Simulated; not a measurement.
Problem. Ds, configuration [Rn] 5f14 6d7 7s1 7p2 (a chosen configuration; the ground configuration is not known). Method: scalar-relativistic Kohn-Sham, PBE, spin-unpolarised, spherical densities, finite nucleus; Fermi nuclear charge, rms radius 6.05 fm (estimated from 0.836 A^(1/3) + 0.57 fm); computed with a radial shooting solver on a logarithmic mesh with Libxc functionals. Some entries of the table are withheld. Estimate them.

orbital,occ.,eigenvalue (eV),<r> (bohr)
1s,2,-182926.3,0.01016
2s,2,-36906.08,0.04262
2p,6,-28096.10,0.04255
3s,2,-9840.182,0.1111
3p,6,-7483.018,0.1202
3d,10,-5993.831,(1)
4s,2,-2780.254,0.2371
4p,6,-2016.895,0.2647
4d,10,(2),0.2733
4f,14,-915.4090,(3)
5s,2,-707.5334,0.4699
5p,6,-455.1754,(4)
5d,10,-250.8807,0.6136
6s,2,-125.9406,0.9734
5f,14,-63.6393,0.7509
6p,6,-60.2290,1.221
7s,1,(5),2.462
6d,7,-11.7255,1.793
7p,2,-3.0236,3.940

Solution. 
(1) 3d <r> (bohr): 0.1107
(2) 4d eigenvalue (eV): -1449.918
(3) 4f <r> (bohr): 0.2601
(4) 5p <r> (bohr): 0.5419
(5) 7s eigenvalue (eV): -12.2769

Cost: the run behind this took 0.23 s of wall time on one thread (processor not recorded).
